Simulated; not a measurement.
Starting geometry of a relaxation: H4O3Si3, drawn as O=[Si]1O[SiH2][SiH2]O1.

```xyz
10

O      1.2746     1.1627     0.0426
Si    -0.3193     1.8355     0.1263
O     -1.5919     0.6614     0.0829
Si    -0.9726    -0.9577    -0.0371
Si     1.2385    -0.5710    -0.0681
O     -0.5878     3.3796     0.2325
H     -1.3517    -1.7400     1.1485
H     -1.4135    -1.5828    -1.2926
H      1.8309    -1.0153    -1.3381
H      1.8927    -1.1725     1.1030
```
Charge 0, spin multiplicity 1.

Level of theory: PBE0/def2-TZVP, restricted.

After 8 energy evaluations the energy has fallen by 0.83 eV and the intended bonds are there. The end point (C2v): minimum.

Final geometry:
```xyz
10

O      1.1249     1.0798     0.0410
Si    -0.3164     1.8188     0.1251
O     -1.4230     0.6342     0.0771
Si    -1.0251    -0.9938    -0.0380
Si     1.3000    -0.5871    -0.0707
O     -0.5739     3.2996     0.2268
H     -1.5636    -1.7097     1.1441
H     -1.6246    -1.5536    -1.2737
H      2.0203    -0.9163    -1.3248
H      2.0813    -1.0721     1.0930
```

Another start of this set ends 0.45 eV lower at this level (bonds 1 H–O, 3 H–Si, 5 O–Si, 1 Si–Si; C1). Bonds are judged by distance (1.2 times the sum of covalent radii, 1.32 for bridging hydrogen, 1.5 where pieces are held stiffly; atoms across a flat four-ring of two O, N, S or halogen bridges, and doubly bridged s-block atoms, are not joined).
